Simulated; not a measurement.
Reactions of `B[SiH2][AsH]C`.

Gas-phase electronic energies from the program, PBE0-D4/def2-TZVP geometries. CCSD(T)/CBS is the MP2 limit (def2-TZVPP, def2-QZVPP) plus CCSD(T) − MP2 in def2-TZVPP, frozen cores. This one scheme is used for every species. DFT in def2-TZVPP. For As, Br, Ge outer-core shells are correlated without core-valence functions, which leaves a few kJ/mol of doubt a bond. Scalar relativity is left out up to krypton. Each species was taken in one conformer, which may not be the lowest.

```tsv
reaction	PBE-D4 (kJ/mol)	CCSD(T)/CBS(def2) (kJ/mol)
`B[SiH2][AsH]C` + `BrB1CC1` → `C[AsH]B1CC1` + `B[SiH2]Br`	0	-12
`B[SiH2][AsH]C` + `OBN[SiH3]` → `C[AsH]N[SiH3]` + `B[SiH2]BO`	183	189
`B[SiH2][AsH]C` + `C=CN[SiH3]` → `BN([SiH3])C=C` + `C[AsH][SiH3]`	-142	-155
`B[SiH2][AsH]C` + `C#CS` → `BSC#C` + `C[AsH][SiH3]`	-96	-79
`B[SiH2][AsH]C` + `C[NH][GeH3]` → `B[N](C)[GeH3]` + `C[AsH][SiH3]`	-168	-175
`B[SiH2][AsH]C` + `OC(F)Cl` → `BOC(F)Cl` + `C[AsH][SiH3]`	-129	-142
```

Largest T1 diagnostic: 0.016, for `B[SiH2]BO`.

Wall times of runs on species here: PBE0-D4/def2-TZVP vibrational analysis (14 runs), 43 s to 3.5 min each. They ran on 2 to 4 threads of various AMD EPYC, Arm Neoverse and Intel Xeon processors (where recorded), plus one NVIDIA H100 GPU for 3 of the runs. Some shared hosts and GPUs; development build.
